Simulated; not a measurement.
Db32+, 73 electrons, occupied as [Xe] 4f14 5d5. All-electron calculation, scalar-relativistic Kohn-Sham, PBE, spin-polarised, spherical densities, point nucleus; open shells are filled with parallel spins first (spin-orbit coupling, left out, can overturn this in heavy ions). Program: a radial shooting solver on a logarithmic mesh with Libxc functionals.

Local quantities along the radius. ELF = 1/(1 + alpha^2) is the electron localisation function; alpha = (tau - tau_W)/tau_unif compares the Pauli kinetic energy density with that of the uniform gas (summed over spins); s = |grad rho|/(2 (3 pi^2)^(1/3) rho^(4/3)) is the reduced gradient; -r V(r) is the screened charge that the Kohn-Sham potential of spin up presents (atomic units); 4 pi r^2 rho is in e/bohr. tau is taken from the large components.

r (bohr)	ELF	alpha	s	-r V(r)	4 pi r^2 rho
0.00108	1.000	0.01941	0.9408	104.2	51.36
0.001417	0.999	0.02429	0.8452	103.9	67.60
0.00186	0.999	0.03165	0.7769	103.6	86.92
0.002442	0.998	0.04340	0.7333	103.1	108.4
0.003205	0.996	0.06348	0.7126	102.5	130.1
0.00424	0.990	0.1020	0.7144	101.8	148.8
0.005566	0.969	0.1777	0.7362	100.8	159.1
0.007306	0.896	0.3399	0.7680	99.61	158.5
0.009589	0.684	0.6801	0.7742	98.12	148.2
0.01259	0.409	1.202	0.6752	96.28	137.5
0.01652	0.341	1.390	0.4492	94.01	141.6
0.02169	0.515	0.9713	0.2931	91.30	169.1
0.02846	0.718	0.6262	0.3128	88.05	204.8
0.03736	0.730	0.6075	0.4190	84.19	213.4
0.04904	0.500	1.001	0.4770	79.68	185.6
0.06437	0.352	1.357	0.3000	74.56	170.5
0.08449	0.587	0.8385	0.2018	68.95	200.1
0.1109	0.692	0.6671	0.3477	62.88	204.1
0.1456	0.403	1.218	0.4252	56.54	151.1
0.1911	0.420	1.174	0.1702	50.34	141.3
0.2508	0.706	0.6458	0.2676	44.63	156.2
0.3318	0.550	0.9040	0.5237	39.75	101.0
0.4356	0.344	1.380	0.4565	36.42	54.35
0.5717	0.702	0.6510	0.5149	34.52	38.52
0.7504	0.660	0.7184	1.212	33.31	15.15
0.985	0.162	2.277	3.466	32.70	2.037
1.293	0.003	17.94	14.14	32.40	0.07261
1.697	0.000	425.2	97.03	32.09	0.0004792

On this mesh the ELF has minima near r = 0.017, 0.064, 0.17, 0.44 bohr, which separate the shells, and maxima near 0.033 (0.75), 0.11 (0.69), 0.25 (0.71), 0.66 (0.75).

The run behind this took 0.42 s on one thread of Arm Neoverse N1. The host was shared, so the time is rough.
